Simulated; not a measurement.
Reaction (formal exchange of groups at the Se–B bond): `FB(F)[SeH]` + `NC1CO1` → `[SeH]C1CO1` + `NB(F)F`

Calculated with an electronic-structure code (gas phase, PBE0-D4/def2-TZVP geometries, no zero-point term in ΔE). CCSD(T)/CBS is the MP2 limit (def2-TZVPP, def2-QZVPP) plus CCSD(T) − MP2 in def2-TZVPP, frozen cores. DFT in def2-TZVPP. For Se outer-core shells are correlated without core-valence functions, which leaves a few kJ/mol of doubt a bond. Scalar relativity is left out up to krypton. One conformer a species, not always the lowest.

| level | ΔE (kcal/mol) |
| --- | --- |
| ωB97X-V | -11.7 |
| HF/def2-SVP | -12.2 |

(1) What does CCSD(T)/CBS give? (Best estimate.)

Largest T1 diagnostic among the species: 0.012.

Answers

(1) Computed: -12.4 kcal/mol. The listed levels differ from it by 0.7, 0.2 kcal/mol.

In def2-TZVPP, CCSD(T) changes the Hartree–Fock value by +1.2 kcal/mol (the triples alone add +0.4 kcal/mol) and MP2 changes it by +0.8 kcal/mol. Leaving LDA and LC-ωPBE aside and taking each functional with its dispersion term where it has one, the values, not all of them listed here, spread over 2.9 kcal/mol, from BHLYP-D4 to revPBE-D4. At CCSD(T), def2-SVP lies +1.8 kcal/mol from the extrapolated value and def2-TZVPP −0.2 kcal/mol.

CCSD(T)/CBS has its own doubt, a few kJ/mol and more with outer-core shells, so smaller differences from it don't rank the levels.

Wall times of runs on species here (5 to 9 atoms): revPBE-D4/def2-TZVPP single point (4 runs), 1 to 1.9 s each; LC-wPBE/def2-TZVPP single point (2 runs), 1.4 to 2.4 s each; MP2/def2-QZVPP single point (4 runs), 9.5 to 19 s each; PBE0-D4/def2-TZVP vibrational analysis (4 runs), 52 to 99 s each. They ran on 2 threads of AMD EPYC 9R45 or Arm Neoverse V1 (where recorded). Some hosts were shared, and the program was a development build.
